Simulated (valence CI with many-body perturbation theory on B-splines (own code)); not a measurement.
Values are calculated unless marked as measured or tabulated.
## Hs⁹⁴⁺ in three bases

Level of theory: valence CI with perturbative core correlation (CI+MBPT): four valence electrons over a frozen Dirac-Fock core [Ne], radial functions for each j: 9 s, 9 p, 8 d, 6 f, 3 g, 1 h, with the one-electron correlation potential Σ1, the two-electron term Σ2, the three-electron term Σ3, Breit, model QED; selected CI, second order for the rest, scaled by the run's own slope (own B-spline code, finite nucleus).

The last digits are not significant, and no measured levels were compared; by estimate large intervals hold to a few tenths of a per cent, small ones and those within an open d or f shell to about a per cent.

The reference run has the lowest level (3s^2 3p1/2^2) J=0 and an ionisation energy of 17464.2 eV. Its largest variational space holds 20000 state functions.

Levels are named by their leading jj configuration (3d3/2^4 stands for four electrons in 3d with j = 3/2), which in mixed levels can hold well under half, so a name can repeat and another be missing.

Changed runs:
A. basis 6 s, 6 p, 5 d, 3 f, 1 g
B. basis 5 s, 5 p, 4 d, 2 f

Excitation energies of the reference run in × 10³ cm⁻¹, and shifts in cm⁻¹:

| Level | Reference | A | B |
| --- | --- | --- | --- |
| (3s^2 3p1/2 3p3/2) J=1 | 19549 | +3.8 | -318 |
| (3s^2 3p1/2 3p3/2) J=2 | 19651 | +155 | +142 |
| (3s 3p1/2^2 3p3/2) J=2 | 22124 | -20 | -411 |
| (3s 3p1/2^2 3p3/2) J=1 | 22390 | +61 | -102 |
| (3s^2 3p1/2 3d3/2) J=2 | 22421 | +245 | +289 |
| (3s^2 3p1/2 3d3/2) J=1 | 23150 | +464 | +1320 |
| (3s 3p1/2^2 3d3/2) J=1 | 25068 | +105 | -85 |
| (3s 3p1/2^2 3d3/2) J=2 | 25174 | +237 | +392 |
| (3s^2 3p1/2 3d5/2) J=2 | 26414 | +300 | +528 |
| (3s^2 3p1/2 3d5/2) J=3 | 26452 | +463 | +1033 |
| (3s 3p1/2^2 3d5/2) J=3 | 29001 | +256 | +279 |
| (3s 3p1/2^2 3d5/2) J=2 | 29203 | +432 | +1018 |
| Ionisation energy (eV) | 17464.2 | -0.017 | -0.13 |

Cost: 3 timed runs behind this took 15 to 47 s of wall time each, on one thread of Intel Xeon Platinum 8259CL (Skylake/Cascade Lake). The hosts were shared, so the times are rough.
